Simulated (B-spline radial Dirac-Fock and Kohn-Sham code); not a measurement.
Core-hole lifetimes of Bk³⁺

System: Bk³⁺ in the configuration [Rn] 5f8, inside a Watson sphere of charge -3 and radius 1.8 Å (a model of the Madelung potential; inside it an electron's potential energy is raised by 24.0 eV).

These are calculated numbers from an atomic code on a B-spline grid; the model is independent-particle rates on relativistic LDA orbitals of the hole state (multipoles up to L = 3, Coulomb Auger matrix elements, transition energies from Dirac-Fock).

Partial widths are in eV. Coster-Kronig decay leaves a hole in the same principal shell; its rates are the weakest part of the model, often 1.5 to 2.5 times too large and more for N holes. Holes without an open Auger channel, or with an unreliable SCF state, are not listed.

```
      hole  radiative  Auger  Coster-Kronig  total  fluorescence yield  lifetime (fs)
    K (1s)        112   2.26              0    115               0.980        0.00575
   L1 (2s)       3.23   2.32           11.5   17.0               0.190         0.0387
L2 (2p1/2)       5.52   3.14           2.51   11.2               0.494         0.0589
L3 (2p3/2)       4.58   4.87              0   9.45               0.485         0.0696
   M1 (3s)      0.161   1.78           18.2   20.2             0.00799         0.0327
M2 (3p1/2)      0.171   1.88           13.5   15.6              0.0110         0.0423
M3 (3p3/2)      0.193   2.74           8.68   11.6              0.0166         0.0567
M4 (3d3/2)      0.259   3.77          0.385   4.41              0.0588          0.149
M5 (3d5/2)      0.238   4.05              0   4.29              0.0554          0.153
   N1 (4s)     0.0104  0.536           15.1   15.6            0.000662         0.0421
N2 (4p1/2)     0.0125  0.578           11.7   12.3             0.00102         0.0537
N3 (4p3/2)    0.00863  0.663           8.71   9.38            0.000920         0.0702
N4 (4d3/2)    0.00589  0.791           6.03   6.83            0.000862         0.0963
N5 (4d5/2)    0.00453  0.905           5.62   6.53            0.000693          0.101
N6 (4f5/2)   0.000201  0.554              0  0.554            0.000362           1.19
N7 (4f7/2)   0.000179  0.638              0  0.638                   ?              ?
```

Question: What are the fluorescence yield and the lifetime of the N7 (4f7/2) hole?

Answer: The yield is the radiative width over the total, 0.000280, and the lifetime is ħ/Γ = 1.03 fs.
